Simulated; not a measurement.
Problem. Excited configurations of No III: one electron is placed in a higher orbital outside [Rn] 5f13. The ground configuration is [Rn] 5f14. Calculated with a radial shooting solver on a logarithmic mesh with Libxc functionals: Dirac Kohn-Sham, PBE, spin-unpolarised, spherical densities, finite nucleus; open shells fill j = l - 1/2 first; Fermi nuclear charge, rms radius 5.9 fm (estimated from 0.836 A^(1/3) + 0.57 fm). Excitation = E - E(ground); binding = E(ion) - E, where the ion is the core of charge +3; n* = 3/sqrt(2 binding) in atomic units, and the quantum defect is n - n*.

outer orbital  excitation (eV)  binding (eV)     n*  quantum defect  eigenvalue (eV)  <r> (bohr)
6d3/2                    7.722        19.570  2.501           3.499          -15.000       2.424
6f5/2                   19.420         7.872  3.944           2.056           -6.241       5.780
7p1/2                   10.631        16.660  2.711           4.289          -13.709       3.576
7d3/2                   17.836         9.456  3.599           3.401           -7.872       5.751
7f5/2                   22.036         5.256  4.827           2.173           -4.352       9.920

Estimate the row for 7s1/2.

Solution. excitation (eV) 5.741; binding (eV) 21.550; n* 2.384; quantum defect 4.616; eigenvalue (eV) -17.983; <r> (bohr) 3.035. The Delta-SCF ionisation energy is 27.292 eV (NIST Atomic Spectra Database: 25.8 eV, semi-empirical). Self-interaction in the functional shifts the binding energies and quantum defects, so they are the method's values and not measured ones. Spin polarisation and multiplet splitting are left out, so open shells lie too high by an amount that depends on their filling.

Beside tabulated values, note that spin-unpolarised runs miss the spin-polarisation part of the exchange energy of open shells.

Run times: 8 timed runs behind this took 0.18 to 0.21 s of wall time each (median 0.21 s), on one thread (processor not recorded).
